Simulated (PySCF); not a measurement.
A GIAO shielding run with PySCF (density fitting, non-relativistic, gas phase) on `COC[C@H]1OCC(=O)[SiH2]1`, C5H10O3Si:

```
$ OMP_NUM_THREADS=1 python probes_run.py task.json out

{"job": {"kind": "nmr", "xc": "PBE0", "basis": "pcSseg-1"}, "charge": 0, "multiplicity": 1}
C      2.967884    -0.957583     0.295980
O      1.752143    -0.321252     0.603022
C      1.125577     0.289965    -0.504350
C     -0.220943     0.762043     0.009563
O     -1.186768     0.736120    -1.040168
C     -2.490318     0.833740    -0.525188
C     -2.660509    -0.039300     0.711927
O     -3.733840    -0.314477     1.184647
Si    -0.873638    -0.485427     1.309317
H      3.333464    -1.392945     1.223692
H      3.703261    -0.240217    -0.086084
H      2.825609    -1.748526    -0.449830
H      1.747475     1.105668    -0.897869
H      0.961367    -0.438813    -1.309952
H     -0.138887     1.788448     0.396578
H     -3.180449     0.547950    -1.321175
H     -2.715681     1.870396    -0.220333
H     -0.616325    -0.112650     2.691769
H     -0.609228    -1.873890     0.951318
```

Hardware: 1 thread of an Arm Neoverse N1, shared host. The job also computes population analyses, field gradients, ring-centre shieldings.

(1) How large is the calculation?

(2) How long does it take, and how much memory does it need?

## Answers

(1) 78 electrons, 210 basis functions and 1111 auxiliary functions.

(2) 75 s of wall time, with 14 SCF cycles and 5 response iterations; peak memory 0.94 GiB. Times on a shared host scatter by some tens of per cent.
